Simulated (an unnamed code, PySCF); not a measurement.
Process, species as SMILES: C[SiH](Cl)N[SiH3] → C[Si](Cl)N[SiH3] + H atom (the H-Si bond at the site shown breaks; other sites are not compared here)
Structures are relaxed separately at B3LYP-D3(BJ)/def2-TZVP in the unnamed code, one conformer each, not searched for the lowest. Frequencies are from the unnamed code or PySCF.

Wanted: bond dissociation energy (enthalpy at 298 K, with B3LYP-D3(BJ) rigid-rotor harmonic-oscillator terms), in kJ/mol. Cores are frozen in the correlated levels unless marked. Open shells are spin-unrestricted. Spin-orbit coupling is left out. Non-relativistic unless marked X2C. CBS marks a two-point X^-3 extrapolation of the correlation energy; Hartree-Fock from the larger set.

```tsv
level	program	bond dissociation energy (kJ/mol)
PBE/def2-TZVPD	unnamed code	359.2
PBE-D4/def2-TZVPD	unnamed code + dftd4	359.8
revPBE-D4/def2-TZVPD	unnamed code + dftd4	355.2
PBE0/6-31G*	unnamed code	369.2
r2SCANh-D4/def2-TZVPD	unnamed code + dftd4	370.4
r2SCANh/def2-TZVPD	unnamed code	370.1
LC-wPBE-D4/def2-TZVPD	unnamed code + dftd4	___
B2GP-PLYP-D3(BJ)/def2-TZVPD	unnamed code + dftd3	381.1
B2GP-PLYP/def2-TZVPD	unnamed code	381.6
B2PLYP/def2-TZVPD	unnamed code	380.0
SCS-MP2/6-31G	unnamed code	307.4
SCS-MP2/cc-pV(D+d)Z	unnamed code	376.6
X2C-CCSD(T)/cc-pVTZ-DK	unnamed code	384.9
CCSD(T)/CBS(cc-pV(T+d)Z,cc-pV(Q+d)Z)	unnamed code	___
```

Q: Complete the blanks.

A: 
- LC-wPBE-D4/def2-TZVPD, bond dissociation energy (kJ/mol): 375.1
- CCSD(T)/CBS(cc-pV(T+d)Z,cc-pV(Q+d)Z), bond dissociation energy (kJ/mol): 394.8
